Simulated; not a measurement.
Reactions of C₂H₇NOSi (`N[Si]1(O)CC1`).

Gas-phase electronic energies from the program, PBE0-D4/def2-TZVP geometries. CCSD(T)/CBS adds triple-zeta CCSD(T) − MP2 to the extrapolated MP2 energy (def2 sets, frozen cores). This one scheme is used for every species, atoms too. DFT in def2-TZVPP. Open shells (•) are unrestricted, without spin–orbit coupling. Spin–orbit coupling would lower the free atoms: a little for C, O, Si. Bonds to Br are less sure, by a few kJ/mol each and by 10 to 20 or more in all where they break to atoms, as the def2 sets lack core-valence functions. Scalar relativity is left out up to krypton. One conformer a species, not always the lowest.

```csv
reaction,r2SCAN-D4 (kcal/mol)
`N[Si]1(O)CC1` → `C[Si@H]1O[C@@H]1N`,32.0
`N[Si]1(O)CC1` → `CC(=O)[SiH2]N`,23.6
`N[Si]1(O)CC1` → `CN(C)[Si]O`,12.9
`N[Si]1(O)CC1` → `C=NCO[SiH3]`,40.1
`N[Si]1(O)CC1` + `[SiH3]BCl` → `O[Si]1([SiH3])CC1` + `NBCl`,-26.5
`N[Si]1(O)CC1` + SiH₄ → `O[Si]1([SiH3])CC1` + NH₃,11.9
`N[Si]1(O)CC1` → 2 C• + 7 H• + N• + O• + Si•,1101.7
`N[Si]1(O)CC1` → `C[SiH2]C(N)=O`,18.8
`N[Si]1(O)CC1` → `C/C(O)=N\[SiH3]`,21.7
`N[Si]1(O)CC1` + HBr → `O[Si]1(Br)CC1` + NH₃,-10.2
```

Give the CCSD(T)/CBS values in the same order. (Estimate.)

The program gave: 34.3, 23.9, 10.1, 38.9, -24.7, 12.7, 1101.9, 22.8, 23.9, -10.0 kcal/mol.

Largest T1 diagnostic: 0.015, for `C[SiH2]C(N)=O`.

Wall times of runs on species here (2 to 13 atoms): PBE0-D4/def2-TZVPP single point (14 runs), 0.45 to 3.3 s each; PBE0-D4/def2-TZVP vibrational analysis (9 runs), 3.5 s to 2.7 min each. They ran on 2 to 4 threads of various AMD EPYC, Arm Neoverse and Intel Xeon processors (where recorded). Some hosts were shared, and the program was a development build.
